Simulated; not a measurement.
Task: The neptunium ion Np2+ is in [Rn] 5f(5/2: 5, 7/2: 0). All-electron calculation, Dirac Kohn-Sham, relativistic LDA (MacDonald-Vosko exchange, VWN5 correlation), spin-unpolarised, spherical densities, finite nucleus; Fermi nuclear charge, rms radius of each element as measured or else 0.836 A^(1/3) + 0.57 fm. Program: a radial shooting solver on a logarithmic mesh with Libxc functionals. Sub-shells are occupied by j as written (lower j first in brackets). One electron is removed from 6p1/2, 6s1/2, 6p3/2, 5f5/2 in turn, with full relaxation. Which removal costs least, and what does each cost?

Result: 5f5/2 21.013 eV; 6p3/2 37.993 eV; 6p1/2 47.614 eV; 6s1/2 65.854 eV. The 5f5/2 electron leaves first.

Timing: 5 timed runs behind this needed 0.51 to 0.56 s of wall time each (median 0.52 s), on one thread (processor not recorded).
